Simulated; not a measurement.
System: sum formula SiPH₄ (charge 0, doublet). It need not be the lowest isomer of its formula. SMILES: [SiH2]P

Atoms: Si1, P2, H3, H4, H5, H6. Bonds: Si1-P2, Si1-H3, Si1-H4, P2-H5, P2-H6.

Optimised bond lengths (Å) and angles (degrees) at several levels: HF/def2-TZVP with the program; B3LYP-D3(BJ)/def2-TZVP with the program; PBE0/def2-TZVP with the program; wB97X-V/def2-TZVP with the program; MP2/def2-TZVP with the program.

| coordinate | HF/def2-TZVP | B3LYP-D3(BJ)/def2-TZVP | PBE0/def2-TZVP | wB97X-V/def2-TZVP | MP2/def2-TZVP |
|---|---|---|---|---|---|
| Si1-P2 | 2.265 | 2.257 | 2.244 | 2.242 | 2.250 |
| Si1-H3 | 1.479 | 1.489 | 1.492 | 1.489 | 1.482 |
| P2-H5 | 1.405 | 1.418 | 1.420 | 1.416 | 1.413 |
| P2-Si1-H3 | 109.1 | 108.2 | 108.7 | 108.9 | 109.0 |
| H3-Si1-H4 | 109.3 | 108.4 | 108.7 | 108.9 | 109.3 |
